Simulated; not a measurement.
Consider the substitution at a C–C bond: `CC1CB1F` + `[NH2][Al]([F])[Br]` → `C[NH][Al]([F])[Br]` + `FB1CC1`.

Isolated molecules relaxed with PBE0-D4/def2-TZVP; ΔE leaves out vibrations. CBS: MP2 limit from def2 TZ/QZ plus the TZ coupled-cluster correction, frozen cores. Functionals use def2-TZVPP. For Br outer-core shells are correlated without core-valence functions, which leaves a few kJ/mol of doubt a bond. Scalar relativity is left out up to krypton. One conformer a species, not always the lowest.

`CC1CB1F`:

Cartesian coordinates in Å:
```
C -0.055 -1.154 -0.802
C -0.543 0.009 0.028
C 0.399 1.275 0.197
B 0.032 0.398 1.372
F 0.183 0.130 2.647
H -0.645 -2.052 -0.606
H 0.987 -1.396 -0.574
H -0.115 -0.935 -1.872
H -1.578 0.287 -0.169
H 1.389 1.193 -0.250
H -0.055 2.247 0.029
```

`[NH2][Al]([F])[Br]`:

Z-matrix (Å, degrees):
```
N
Al 1 1.746
H 1 1.007 2 124.6
H 1 1.006 2 124.3 3 180.0
F 2 1.642 1 119.7 3 0.0
Br 2 2.237 1 121.2 3 180.0
```

`C[NH][Al]([F])[Br]`:

```xyz
9

C     0.667    1.052   -0.516
N    -0.294   -0.031   -0.445
Al   -0.557   -1.157    0.866
F     0.359   -1.044    2.226
Br   -2.120   -2.752    0.723
H     1.370    0.923   -1.347
H     1.254    1.090    0.403
H     0.181    2.026   -0.634
H    -0.860   -0.105   -1.277
```

`FB1CC1`:

Z-matrix (Å, degrees):
```
C
B 1 1.510
C 1 1.585 2 58.4
H 1 1.087 2 121.2 3 103.6
H 1 1.087 2 121.2 3 -103.6
F 2 1.310 1 148.4 3 180.0
H 3 1.087 1 116.3 2 -112.0
H 3 1.086 1 116.3 2 112.0
```

| level | ΔE (kJ/mol) |
| --- | --- |
| PBE | 38.6 |
| r2SCAN | 41.1 |

Q: What does CCSD(T)/CBS give? (An estimate is asked.)

A: The calculation gave: +43.6 kJ/mol. The listed levels differ from it by -5.0, -2.5 kJ/mol.

Largest T1 diagnostic among the species: 0.012.

In def2-TZVPP, CCSD(T) changes the Hartree–Fock value by +4.2 kJ/mol (the triples alone add +0.4 kJ/mol) and MP2 changes it by +7.6 kJ/mol.

CCSD(T)/CBS has its own doubt, a few kJ/mol and more with outer-core shells, so smaller differences from it don't rank the levels.

Wall-clock times of runs on species here (6 to 11 atoms): PBE0-D4/def2-TZVPP single point (4 runs), 2 to 2.8 s each; PBE0-D4/def2-TZVP relaxation (4 runs), 16 to 30 s each; CCSD(T)/def2-TZVPP single point (4 runs), 39 s to 2.4 min each; PBE0-D4/def2-TZVP vibrational analysis (3 runs), 75 s to 3 min each. They ran on 2 to 4 threads of various AMD EPYC and Arm Neoverse processors (where recorded). Some hosts were shared with other jobs. The program was a development build.
